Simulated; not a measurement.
Results of a calculation; reference values are marked as such.
Species: Rn. Configuration: [Rn].

Code: a radial shooting solver on a logarithmic mesh with Libxc functionals. Model: scalar-relativistic Kohn-Sham, exchange-only LDA, spin-polarised, spherical densities, point nucleus.

Energy parts (Ry):
| part | energy |
|---|---|
| total | -47070.5921 |
| kinetic | 54023.9843 |
| electron-nucleus | -118192.6008 |
| Hartree | 17894.5239 |
| exchange | -796.4994 |

Orbitals (lengths in bohr, moments of r in powers of bohr; r(max) is where P^2 peaks; r(90%) holds 90 % of the orbital's charge):
orbital,occ.,eigenvalue (Ry),r(90%),r(max)
1s,2,-7245.076,0.0277,0.009123
2s,2,-1319.251,0.0985,0.05342
2p,6,-1118.597,0.0948,0.04491
3s,2,-323.4124,0.240,0.1508
3p,6,-266.7087,0.248,0.1520
3d,10,-212.4187,0.233,0.1239
4s,2,-76.94048,0.511,0.3375
4p,6,-58.38047,0.553,0.3579
4d,10,-38.02338,0.592,0.3623
4f,14,-15.81924,0.639,0.3203
5s,2,-14.71927,1.09,0.7189
5p,6,-9.28414,1.25,0.8004
5d,10,-3.30208,1.60,0.9361
6s,2,-1.53567,2.69,1.643
6p,6,-0.49402,3.76,2.064

The highest occupied level is 6p at -6.722 eV. The density falls to 0.001 e/bohr^3 at r = 4.62 bohr.

Timing: the calculation behind this needed 0.34 s on one thread (processor not recorded).
